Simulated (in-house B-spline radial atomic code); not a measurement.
The outermost shell (largest non-relativistic mean radius) with and without relativity; Dirac values are averaged over j. Computed with a radial B-spline atomic code at the basis-set limit: non-relativistic Hartree-Fock and Dirac-Hartree-Fock, averages of the configuration (point nuclei without relativity, finite nuclei with it).

For ions that NIST doesn't list, the configuration is carried over from the isoelectronic series.

```csv
ion,configuration,outermost shell,radius non-relativistic (bohr),radius Dirac (bohr),radius change (%),level non-relativistic (eV),level Dirac (eV),spin-orbit splitting (eV)
Zn3+,[Ar] 3d9,3d,0.80648,0.80966,0.39523,-63.245,-62.793,0.43749
Cd3+,[Kr] 4d9,4d,1.1822,1.1904,0.69747,-54.824,-54.083,0.82781
Hg3+,[Xe] 4f14 5d9,5d,1.3583,1.3752,1.2466,-50.973,-49.456,2.1628
Cn3+,[Rn] 5f14 6d7 7s2,7s,2.6764,2.1393,-20.069,-32.583,-42.647,-
```

Run times: 8 timed runs behind this needed 0.05 to 1.9 s of wall time each (median 0.71 s), on one thread (processor not recorded).
